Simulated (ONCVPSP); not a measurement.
## Building the ONCV potential for mendelevium (Md) (LDA (Perdew-Wang 92), non-relativistic).

The input file (ONCVPSP 4.0.1):

```
# ATOM AND REFERENCE CONFIGURATION
# atsym  z   nc   nv     iexc    psfile
  Md 101.00   12    5  -001012      upf
#
#   n    l    f
    1    0    2.00
    2    0    2.00
    2    1    6.00
    3    0    2.00
    3    1    6.00
    3    2   10.00
    4    0    2.00
    4    1    6.00
    4    2   10.00
    4    3   14.00
    5    0    2.00
    5    1    6.00
    5    2   10.00
    5    3   13.00
    6    0    2.00
    6    1    6.00
    7    0    1.50
#
# PSEUDOPOTENTIAL AND OPTIMIZATION
# lmax
    3
#
#   l,   rc,      ep,       ncon, nbas, qcut
    0    2.70    0.00    3    8    3.70
    1    2.80    0.00    4    8    4.00
    2    0.95    0.00    3    8   20.20
    3    0.90    0.00    5    9   13.20
#
# LOCAL POTENTIAL
# lloc, lpopt,  rc(5),   dvloc0
    4    1    0.60    2.00
#
# VANDERBILT-KLEINMAN-BYLANDER PROJECTORs
# l, nproj, debl
    0    2    2.10
    1    2    2.40
    2    3    0.80
    3    3    0.30
#
# MODEL CORE CHARGE
# icmod, fcfact, rcfact
    3    2.00    1.60
#
# LOG DERIVATIVE ANALYSIS
# epsh1, epsh2, depsh
   -7.00    5.00    0.04
#
# OUTPUT GRID
# rlmax, drl
    6.00    0.01
#
# TEST CONFIGURATIONS
# ncnf
    4
# nvcnf
#   n    l    f
    5
    5    2   10.00
    5    3   13.00
    6    0    2.00
    6    1    6.00
    7    0    2.00
#
    5
    5    2   10.00
    5    3   13.00
    6    0    2.00
    6    1    6.00
    7    0    1.00
#
    5
    5    2   10.00
    5    3   13.00
    6    0    2.00
    6    1    6.00
    7    0    0.00
#
    6
    5    2   10.00
    5    3   13.00
    6    0    2.00
    6    1    6.00
    7    0    1.00
    6    2    1.00
#
```

Command:

```bash
oncvpspnr.x < Md.dat > Md.out
```

Output (shortened: citation, most of the input echo, consistency checks and plot data are left out):

```
ONCVPSP  (Optimized Norm-Conservinng Vanderbilt PSeudopotential)
scalar-relativistic version 4.0.1

#   n    l    f        energy (Ha)
    1    0    2.00    -4.4789388E+03
    2    0    2.00    -7.9158984E+02
    2    1    6.00    -7.6848848E+02
    3    0    2.00    -2.0544107E+02
    3    1    6.00    -1.9385998E+02
    3    2   10.00    -1.7214761E+02
    4    0    2.00    -5.4132281E+01
    4    1    6.00    -4.8602051E+01
    4    2   10.00    -3.8220014E+01
    4    3   14.00    -2.3675591E+01
    5    0    2.00    -1.1771477E+01
    5    1    6.00    -9.4999486E+00
    5    2   10.00    -5.4527581E+00
    5    3   13.00    -6.5780655E-01
    6    0    2.00    -1.5765805E+00
    6    1    6.00    -9.6867659E-01
    7    0    1.50    -2.1123894E-01

Reference configufation results
  iterations    28
  all-electron total energy (Ha)   -3.20246405D+04

Begin loop to  construct optimized pseudo wave functions
and semi-local pseudopoentials for all angular momenta

Calculating optimized projector #   1

 for l=   0

    Fraction of norm inside rc  0.979981
    Optimizing pswf for qcut=   3.70 a_B^-1,  ecut=   6.86 Ha
    Residual kinetic energy error=  6.40D-06 Ha

    Energy error per electron        Cutoff
         Ha          eV             Ha
         0.01000     0.27211        2.24
         0.00100     0.02721        3.10
         0.00010     0.00272        4.09
         0.00001     0.00027        6.65

Calculating optimized projector #   2

 for l=   0

    Fraction of norm inside rc  0.107721
    Optimizing pswf for qcut=   3.70 a_B^-1,  ecut=   6.86 Ha
    Residual kinetic energy error=  3.24D-05 Ha

    Energy error per electron        Cutoff
         Ha          eV             Ha
         0.01000     0.27211        1.76
         0.00100     0.02721        2.81
         0.00010     0.00272        5.87
         0.00001     0.00027       14.81

   Wellstate for l =  1  n =  9
     eigenvalue =   1.4313
     asymptotic potential =   1.9313
     half-point radius =  5.8250

Calculating optimized projector #   1

 for l=   1

    Fraction of norm inside rc  0.950939
    Optimizing pswf for qcut=   4.01 a_B^-1,  ecut=   8.02 Ha
    Residual kinetic energy error=  7.07D-06 Ha

    Energy error per electron        Cutoff
         Ha          eV             Ha
         0.01000     0.27211        4.47
         0.00100     0.02721        5.80
         0.00010     0.00272        6.87
         0.00001     0.00027        7.87

Calculating optimized projector #   2

 for l=   1

    Fraction of norm inside rc  0.160781
    Optimizing pswf for qcut=   4.01 a_B^-1,  ecut=   8.02 Ha
    Residual kinetic energy error=  4.83D-05 Ha

    Energy error per electron        Cutoff
         Ha          eV             Ha
         0.01000     0.27211        4.36
         0.00100     0.02721        5.69
         0.00010     0.00272        7.41
         0.00001     0.00027       28.81

WARNING wellstate: negative energy specified for n= 6 l=  2
WARNING scattering state with energy  0.25000000
WARNING will be used for the first projector

   Wellstate for l =  2  n =  7
     eigenvalue =   0.2500
     asymptotic potential =   0.7500
     half-point radius =  7.0542

   Wellstate for l =  2  n =  7
     eigenvalue =   1.0500
     asymptotic potential =   1.5500
     half-point radius =  3.5509

Calculating optimized projector #   1

 for l=   2

    Fraction of norm inside rc  0.820581
    Optimizing pswf for qcut=  20.18 a_B^-1,  ecut= 203.65 Ha
    Residual kinetic energy error=  1.84D-08 Ha

    Energy error per electron        Cutoff
         Ha          eV             Ha
         0.01000     0.27211      100.86
         0.00100     0.02721      128.56
         0.00010     0.00272      150.29
         0.00001     0.00027      167.83

Calculating optimized projector #   2

 for l=   2

    Fraction of norm inside rc  0.011498
    Optimizing pswf for qcut=  20.18 a_B^-1,  ecut= 203.65 Ha
    Residual kinetic energy error=  5.08D-10 Ha

    Energy error per electron        Cutoff
         Ha          eV             Ha
         0.01000     0.27211       35.54
         0.00100     0.02721       83.75
         0.00010     0.00272      118.28
         0.00001     0.00027      142.31

Calculating optimized projector #   3

 for l=   2

    Fraction of norm inside rc  0.020884
    Optimizing pswf for qcut=  20.18 a_B^-1,  ecut= 203.65 Ha
    Residual kinetic energy error=  9.38D-10 Ha

    Energy error per electron        Cutoff
         Ha          eV             Ha
         0.01000     0.27211       40.22
         0.00100     0.02721       95.87
         0.00010     0.00272      125.63
         0.00001     0.00027      147.62

WARNING wellstate: negative energy specified for n= 6 l=  3
WARNING scattering state with energy  0.25000000
WARNING will be used for the first projector

   Wellstate for l =  3  n =  6
     eigenvalue =   0.2500
     asymptotic potential =   0.7500
     half-point radius =  7.5291

   Wellstate for l =  3  n =  7
     eigenvalue =   0.5500
     asymptotic potential =   1.0500
     half-point radius =  8.1775

Calculating optimized projector #   1

 for l=   3

    Fraction of norm inside rc  0.483373
    Optimizing pswf for qcut=  13.18 a_B^-1,  ecut=  86.83 Ha
    Residual kinetic energy error=  5.52D-03 Ha

    Energy error per electron        Cutoff
         Ha          eV             Ha
         0.01000     0.27211       81.57
         0.00100     0.02721      213.96
         0.00010     0.00272      386.54
         0.00001     0.00027      430.49

Calculating optimized projector #   2

 for l=   3

    Fraction of norm inside rc  0.007808
    Optimizing pswf for qcut=  13.18 a_B^-1,  ecut=  86.83 Ha
    Residual kinetic energy error=  1.07D-04 Ha

    Energy error per electron        Cutoff
         Ha          eV             Ha
         0.01000     0.27211       44.81
         0.00100     0.02721       68.39
         0.00010     0.00272       87.37
         0.00001     0.00027      143.10

Calculating optimized projector #   3

 for l=   3

    Fraction of norm inside rc  0.012374
    Optimizing pswf for qcut=  13.18 a_B^-1,  ecut=  86.83 Ha
    Residual kinetic energy error=  1.92D-04 Ha

    Energy error per electron        Cutoff
         Ha          eV             Ha
         0.01000     0.27211       50.41
         0.00100     0.02721       73.06
         0.00010     0.00272       91.91
         0.00001     0.00027      153.49

Construct Vanderbilt / Kleinmman-Bylander projectors

B matrix Hermiticity error, ll=   0
   1   2   -4.0631E-09

  Orthonormal projector coefficients  3.2322E+01  9.1441E-01

B matrix Hermiticity error, ll=   1
   1   2    1.9292E-08

  Orthonormal projector coefficients  2.0425E+01  9.2636E-01

B matrix Hermiticity error, ll=   2
   1   2   -1.4785E-08
   1   3   -2.3182E-08
   2   3   -1.6776E-10

  Orthonormal projector coefficients  3.2258E+01  4.5223E+00  6.1837E-01

B matrix Hermiticity error, ll=   3
   1   2    9.6348E-10
   1   3   -1.4998E-09
   2   3    3.2267E-11

  Orthonormal projector coefficients -3.7352E+02  7.3273E+01  9.0075E+00

Model core correction analysis
  based on d2Exc/dn_idn_j

d2excae - all-electron derivatives

   -2.310571D-02   -1.682596D-02   -4.906352D-03   -3.449292D-03
   -4.145338D-04
   -1.682598D-02   -1.583496D-02   -1.000511D-02   -8.015321D-03
   -8.922204D-04
   -4.906333D-03   -1.000501D-02   -1.889601D-02   -1.774352D-02
   -1.776675D-03
   -3.449283D-03   -8.015218D-03   -1.774346D-02   -1.814669D-02
   -3.193957D-03
   -4.145349D-04   -8.921242D-04   -1.776440D-03   -3.192981D-03
   -2.914657D-02

d2excps - pseudofunction derivatives with no core correction

   -3.481068D-02   -2.376812D-02   -1.223974D-02   -5.680582D-03
   -1.007308D-03
   -2.376824D-02   -2.016422D-02   -1.397861D-02   -1.006937D-02
   -1.143094D-03
   -1.223981D-02   -1.397859D-02   -1.584007D-02   -1.501963D-02
   -1.690908D-03
   -5.680600D-03   -1.006929D-02   -1.501949D-02   -1.739404D-02
   -3.042439D-03
   -1.007318D-03   -1.142999D-03   -1.690684D-03   -3.041460D-03
   -2.914436D-02

rms 2nd derivative error    4.172788E-03

rmatch, rhocmatch    0.5527   90.6350

Teter function model core charge with specified parameters

d2excps - pseudofunction derivatives with core correction

   -2.767213D-02   -1.971558D-02   -1.013590D-02   -5.120243D-03
   -8.093652D-04
   -1.971562D-02   -1.773070D-02   -1.276813D-02   -9.682294D-03
   -1.032409D-03
   -1.013592D-02   -1.276810D-02   -1.462255D-02   -1.480033D-02
   -1.573309D-03
   -5.120245D-03   -9.682207D-03   -1.480018D-02   -1.730483D-02
   -3.023562D-03
   -8.093691D-04   -1.032313D-03   -1.573066D-03   -3.022583D-03
   -2.913288D-02

rms 2nd derivative error    2.522238E-03

Pseudoatom total energy -491.538751

Diagnostic tests using Vanderbilt-Kleinman-Bylander pseudopotentials
  1 or more projectors used as specified by nproj input data

   l    rcore       rmatch      e in        delta e   norm test  slope test

   0   2.7138638   2.7962625  -1.5765805   0.0000072   1.0000456   1.0000489
   0   2.7138638   2.7962625  -0.2112389   0.0000068   1.0000417   0.9999399

   1   2.8130401   2.8984501  -0.9686766   0.0000000   1.0000001   1.0000001
   1   2.8130401   2.8984501   1.4313234   0.0000000   1.0000000   1.0000000

   2   0.9526676   0.9815927  -5.4527581  -0.0000139   0.9999987   0.9999963
   2   0.9526676   0.9815927   0.2500000   0.0000087   0.9999973   0.9999973
   2   0.9526676   0.9815927   1.0500000   0.0000133   0.9999969   0.9999969

   3   0.9027336   0.9301425  -0.6578066   0.0000000   1.0000000   1.0000000
   3   0.9027336   0.9301425   0.2500000   0.0000001   1.0000000   1.0000000
   3   0.9027336   0.9301425   0.5500000   0.0000001   1.0000000   1.0000000

 Testing for bound ghosts
   n   l    E NL Schr. Eq   E Basis Diag.   E Cutoff

       0                      -33.848921     36.03  WARNING - GHOST(-)
       0                       -4.570024     36.03  WARNING - GHOST(-)
   1   0       -1.576573       -1.576356     36.03
   2   0       -0.211232       -0.202795     36.03

       1                      -20.792988     38.51  WARNING - GHOST(-)
   2   1       -0.968677       -0.968661     38.51

   3   2       -5.452772       -5.452725    489.72

       3                      -20.498175    748.53  WARNING - GHOST(-)
   4   3       -0.657807       -0.638155    748.53

 Testing for highly-localized positive-energy ghosts
       l    <radius>/rc     E Basis Diag.   E Cutoff

       1        0.570249        2.986775     38.51  WARNING - GHOST(+)

Test configuration 0

   n   l     f        eae           eps        diff
   1   0  2.0000-4478.93883847
   2   0  2.0000 -791.58984143
   2   1  6.0000 -768.48848052
   3   0  2.0000 -205.44106871
   3   1  6.0000 -193.85997907
   3   2 10.0000 -172.14760755
   4   0  2.0000  -54.13228148
   4   1  6.0000  -48.60205123
   4   2 10.0000  -38.22001392
   4   3 14.0000  -23.67559118
   5   0  2.0000  -11.77147677
   5   1  6.0000   -9.49994855
   5   2 10.0000   -5.45275807   -5.45277196   -1.39D-05
   5   3 13.0000   -0.65780655   -0.65780652    3.07D-08
   6   0  2.0000   -1.57658047   -1.57657330    7.17D-06
   6   1  6.0000   -0.96867659   -0.96867658    1.54D-08
   7   0  1.5000   -0.21123894   -0.21123215    6.79D-06

    Total energies and differences
      AE_ref= -3.20246405D+04  AE_tst= -3.20246405D+04  dif=  0.00D+00
      PS_ref= -4.91538751D+02  PS_tst= -4.91538751D+02  dif= -5.68D-13
      PSP excitation error=  5.68D-13

Test configuration 1

   n   l     f        eae           eps        diff
   1   0  2.0000-4478.83282773
   2   0  2.0000 -791.48395522
   2   1  6.0000 -768.38257784
   3   0  2.0000 -205.33526070
   3   1  6.0000 -193.75416860
   3   2 10.0000 -172.04179144
   4   0  2.0000  -54.02646148
   4   1  6.0000  -48.49623100
   4   2 10.0000  -38.11419415
   4   3 14.0000  -23.56978051
   5   0  2.0000  -11.66567101
   5   1  6.0000   -9.39413907
   5   2 10.0000   -5.34694101   -5.34658697    3.54D-04
   5   3 13.0000   -0.55206144   -0.55187550    1.86D-04
   6   0  2.0000   -1.47104819   -1.47097556    7.26D-05
   6   1  6.0000   -0.86363775   -0.86367065   -3.29D-05
   7   0  2.0000   -0.12794638   -0.12794050    5.87D-06

    Total energies and differences
      AE_ref= -3.20246405D+04  AE_tst= -3.20247251D+04  dif= -8.45D-02
      PS_ref= -4.91538751D+02  PS_tst= -4.91623280D+02  dif= -8.45D-02
      PSP excitation error= -3.47D-06

Test configuration 2

   n   l     f        eae           eps        diff
   1   0  2.0000-4479.05574929
   2   0  2.0000 -791.70655902
   2   1  6.0000 -768.60522371
   3   0  2.0000 -205.55766492
   3   1  6.0000 -193.97657922
   3   2 10.0000 -172.26421656
   4   0  2.0000  -54.24889351
   4   1  6.0000  -48.71866366
   4   2 10.0000  -38.33662572
   4   3 14.0000  -23.79218932
   5   0  2.0000  -11.88806115
   5   1  6.0000   -9.61653809
   5   2 10.0000   -5.56935774   -5.56993432   -5.77D-04
   5   3 13.0000   -0.77428939   -0.77457722   -2.88D-04
   6   0  2.0000   -1.69271468   -1.69281741   -1.03D-04
   6   1  6.0000   -1.08405841   -1.08401671    4.17D-05
   7   0  1.0000   -0.29973856   -0.29973637    2.19D-06

    Total energies and differences
      AE_ref= -3.20246405D+04  AE_tst= -3.20245130D+04  dif=  1.28D-01
      PS_ref= -4.91538751D+02  PS_tst= -4.91411176D+02  dif=  1.28D-01
      PSP excitation error=  1.87D-06

Test configuration 3

   n   l     f        eae           eps        diff
   1   0  2.0000-4479.31660473
   2   0  2.0000 -791.96681041
   2   1  6.0000 -768.86555425
   3   0  2.0000 -205.81753549
   3   1  6.0000 -194.23646191
   3   2 10.0000 -172.52412733
   4   0  2.0000  -54.50881457
   4   1  6.0000  -48.97858593
   4   2 10.0000  -38.59654605
   4   3 14.0000  -24.05206669
   5   0  2.0000  -12.14790005
   5   1  6.0000   -9.87639463
   5   2 10.0000   -5.82925190   -5.83166164   -2.41D-03
   5   3 13.0000   -1.03383868   -1.03508546   -1.25D-03
   6   0  2.0000   -1.95120896   -1.95166868   -4.60D-04
   6   1  6.0000   -1.34002520   -1.33988402    1.41D-04

    Total energies and differences
      AE_ref= -3.20246405D+04  AE_tst= -3.20241235D+04  dif=  5.17D-01
      PS_ref= -4.91538751D+02  PS_tst= -4.91021758D+02  dif=  5.17D-01
      PSP excitation error= -1.28D-05

Test configuration 4

   n   l     f        eae           eps        diff
   1   0  2.0000-4478.77343765
   2   0  2.0000 -791.42341061
   2   1  6.0000 -768.32206354
   3   0  2.0000 -205.27521104
   3   1  6.0000 -193.69411312
   3   2 10.0000 -171.98158808
   4   0  2.0000  -53.96634358
   4   1  6.0000  -48.43611161
   4   2 10.0000  -38.05405176
   4   3 14.0000  -23.50970007
   5   0  2.0000  -11.60496122
   5   1  6.0000   -9.33333182
   5   2 10.0000   -5.28583367   -5.28763539   -1.80D-03
   5   3 13.0000   -0.49058467   -0.49173366   -1.15D-03
   6   0  2.0000   -1.41023852   -1.41126058   -1.02D-03
   6   1  6.0000   -0.80610151   -0.80629409   -1.93D-04
   7   0  1.0000   -0.10949972   -0.10954834   -4.86D-05
   6   2  1.0000   -0.05336162   -0.05330270    5.89D-05

    Total energies and differences
      AE_ref= -3.20246405D+04  AE_tst= -3.20246759D+04  dif= -3.54D-02
      PS_ref= -4.91538751D+02  PS_tst= -4.91574064D+02  dif= -3.53D-02
      PSP excitation error= -5.06D-05
```

oncvpspnr.x prints “scalar-relativistic version” in its banner although the run is non-relativistic.

Note: ghosts flagged at negative energy: s at -921.1 eV, s at -124.4 eV, p at -565.8 eV, f at -557.8 eV; GHOST(+) flagged for p at 81.3 eV. A true bound ghost makes a file unfit for plane-wave use.

The run took about 8 s on one core of a shared server CPU.
